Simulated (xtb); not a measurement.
CuF (SMILES [F][Cu]), singlet, at a GFN2-xTB geometry (such geometries of metal compounds can be far from the true shape).

Input for xtb:
```
$ xtb mol.xyz --gfn 1 --chrg 0 --uhf 0 --json

# file mol.xyz
2

Cu    -0.00000000    -0.00000000    -0.40615773
F      0.00000000     0.00000000     1.30873047
```

What is the computed partial charges in atom order (GFN1-xTB run with xtb)?

Cu1 0.44, F2 -0.44

What HOMO-LUMO gap does GFN1-xTB give?

3.04 eV
